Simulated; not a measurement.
Program: an electronic-structure code.

input.yaml

```yaml
accuracy: low
crystal:
  lattice:
    - [5.973961, 0.0, 0.0]
    - [0.0, 5.973961, 0.0]
    - [0.0, 0.0, 5.973961]
  atoms:
    - { symbol: O, position: [0.5674895, 0.45068441, 0.42106209] }
    - { symbol: H, position: [0.69048316, 0.55610973, 0.40823411] }
    - { symbol: H, position: [0.59675671, 0.36452545, 0.5663471] }
    - { symbol: O, position: [0.84844966, 0.85836946, 0.38733127] }
    - { symbol: H, position: [0.76517855, 0.95839941, 0.49641651] }
    - { symbol: H, position: [0.80470787, 0.9193759, 0.24195394] }
    - { symbol: O, position: [0.3171782, 0.03102903, 0.39017345] }
    - { symbol: H, position: [0.41701069, 0.05757727, 0.52097901] }
    - { symbol: H, position: [0.1970126, -0.04515632, 0.45992667] }
    - { symbol: O, position: [0.13866563, 0.45942454, 0.78734377] }
    - { symbol: H, position: [0.19766754, 0.45373722, 0.63344111] }
    - { symbol: H, position: [-0.00155929, 0.37407862, 0.78346026] }
    - { symbol: Na, position: [0.3764507, 0.30765605, 0.08326213] }
    - { symbol: Cl, position: [0.74082005, 0.12660531, 0.82492362] }
basis:
  ecutwfc: 420.0
kpoints:
  mp_grid: { grid: [1, 1, 1] }
hamiltonian:
  xc: pbe
  dispersion: d3bj
scf:
  occupations: { method: fermi_dirac, width: 0.05 }
  lower_state_search: "off"
  max_iter: 2
md:
  timestep: 0.75
  n_steps: 25
  ensemble: nve
  temperature: 250.0
  initial_velocities: maxwell_boltzmann
  seed: 498626
```

Run as:

```bash
$ dft run input.yaml --threads 1 --pin off --max-ram 3072MiB --backend cpu --events-out ev --progress --plain --runs-dir out
```

Problem. What happens when this is run?

Solution. The calculation stopped without meeting its thresholds.

```
[...]
Error: did not converge after 2 iterations: dr2 = 2.21e-3 (threshold 1.40e-8), under the density mixer `msr1`, which `scf.mixing.algorithm: auto` chose by the deck's other keys (type `scf.mixing.algorithm: msr1` to keep it); raise `scf.max_iter`, which need not help a stalled SCF, or adjust the mixing (`scf.mixing`) or, under a smearing, its width (`scf.occupations.width`, in either direction: another width is another result); this run sums exchange and correlation on more points than the dense …
```

Run time: the run behind this (14 atoms in its input, 2 SCF iterations) lasted 0.86 s of wall time on one thread of Arm Neoverse V1, with a peak memory of 0.28 GiB. The host was shared, so the time is rough. The program was a development build.
